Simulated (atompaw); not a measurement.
# thorium PAW (atompaw): all-electron and pseudo phase curves

| Property | Result |
| --- | --- |
| Element | Th (Z = 90) |
| Generator | atompaw 4.2.0.5 |
| Type | PAW |
| Functional | LDA (PW92) |
| Relativity | scalar-relativistic |
| Frozen core | [Rn] |
| Valence charge | 4 |
| Reference configuration | 5f0 6d2 7s2 7p0 |
| Partial waves | 7s (bound): rc 3.00 bohr; 7s channel at 4.1 Ry: rc 3.00 bohr; 7p (bound, empty): rc 3.00 bohr; 7p channel at 2.35 Ry: rc 3.00 bohr; 6d (bound): rc 3.00 bohr; 6d channel at 0.55 Ry: rc 3.00 bohr; 5f (bound, empty): rc 1.40 bohr; 5f channel at 0.3 Ry: rc 1.40 bohr |
| Local potential | ultrasoft scheme with l = 4 at 0 Ry, radius 2.55 bohr |
| Core correction | smooth core density matched at 2.95 bohr |
| Augmentation charge | besselshape compensation charge, radius 2.70 bohr; PAW radius 3.00 bohr; waves and projectors: custom rrkj gramschmidtortho |

The phase is arctan(r·u′/u) with u = r·R(r), unwrapped; energies in Ry, scanned from -2 to 5 Ry. A pole is an energy at which the radial function vanishes at the test radius. The pseudo phase is shifted by a multiple of π to meet the all-electron one at the reference energy, and phase errors are pseudo minus all-electron; the curves can meet again beyond the range given. Levels narrower than the energy grid can be missing from the lists of poles.

Problem. For each channel, where are the poles, and over which energies does the pseudopotential scatter like the atom?

Solution.

```csv
channel,radius (bohr),reference energy (Ry),"poles, all-electron","poles, pseudo",unbroken range about the reference energy with phases within 0.05 rad,phase error 1 Ry above the reference energy (rad)
s,3.02,-0.34,2.62,2.60,the whole range,-0.004
p,3.02,-0.10,"-1.45, 4.39",3.76,-1.2 to 0.9,-0.047
d,3.02,-0.24,0.86,0.86,below 2.8,-0.000
f,3.02,-0.29,"-0.15, 3.96","-0.15, 4.10",the whole range,+0.000
```

Note: ghost states, extra bound levels that the all-electron valence spectrum of the same l lacks: p at -49.1 eV, s at -35.0 eV. A true bound ghost makes a file unfit for plane-wave use.

Phases in the f channel:

```json
{"E (Ry)": "-2.00", "all-electron": "1.348", "pseudo": "1.348"}
{"E (Ry)": "-1.76", "all-electron": "1.334", "pseudo": "1.334"}
{"E (Ry)": "-1.52", "all-electron": "1.316", "pseudo": "1.316"}
{"E (Ry)": "-1.28", "all-electron": "1.291", "pseudo": "1.291"}
{"E (Ry)": "-1.04", "all-electron": "1.255", "pseudo": "1.255"}
{"E (Ry)": "-0.80", "all-electron": "1.188", "pseudo": "1.189"}
{"E (Ry)": "-0.56", "all-electron": "0.995", "pseudo": "0.995"}
{"E (Ry)": "-0.32", "all-electron": "-0.916", "pseudo": "-0.915"}
{"E (Ry)": "-0.08", "all-electron": "-1.641", "pseudo": "-1.641"}
{"E (Ry)": "0.16", "all-electron": "-1.770", "pseudo": "-1.770"}
{"E (Ry)": "0.40", "all-electron": "-1.849", "pseudo": "-1.849"}
{"E (Ry)": "0.64", "all-electron": "-1.925", "pseudo": "-1.925"}
{"E (Ry)": "0.88", "all-electron": "-2.022", "pseudo": "-2.022"}
{"E (Ry)": "1.12", "all-electron": "-2.170", "pseudo": "-2.169"}
{"E (Ry)": "1.36", "all-electron": "-2.434", "pseudo": "-2.430"}
{"E (Ry)": "1.60", "all-electron": "-2.941", "pseudo": "-2.928"}
{"E (Ry)": "1.84", "all-electron": "-3.624", "pseudo": "-3.605"}
{"E (Ry)": "2.08", "all-electron": "-4.081", "pseudo": "-4.065"}
{"E (Ry)": "2.32", "all-electron": "-4.315", "pseudo": "-4.303"}
{"E (Ry)": "2.56", "all-electron": "-4.446", "pseudo": "-4.435"}
{"E (Ry)": "2.80", "all-electron": "-4.528", "pseudo": "-4.519"}
{"E (Ry)": "3.04", "all-electron": "-4.586", "pseudo": "-4.576"}
{"E (Ry)": "3.28", "all-electron": "-4.629", "pseudo": "-4.619"}
{"E (Ry)": "3.52", "all-electron": "-4.663", "pseudo": "-4.652"}
{"E (Ry)": "3.76", "all-electron": "-4.691", "pseudo": "-4.680"}
{"E (Ry)": "4.00", "all-electron": "-4.717", "pseudo": "-4.703"}
{"E (Ry)": "4.24", "all-electron": "-4.740", "pseudo": "-4.724"}
{"E (Ry)": "4.48", "all-electron": "-4.762", "pseudo": "-4.744"}
{"E (Ry)": "4.72", "all-electron": "-4.785", "pseudo": "-4.763"}
{"E (Ry)": "4.96", "all-electron": "-4.809", "pseudo": "-4.781"}
```

Timing: the atompaw run behind this took 20 s on one thread (processor not recorded).
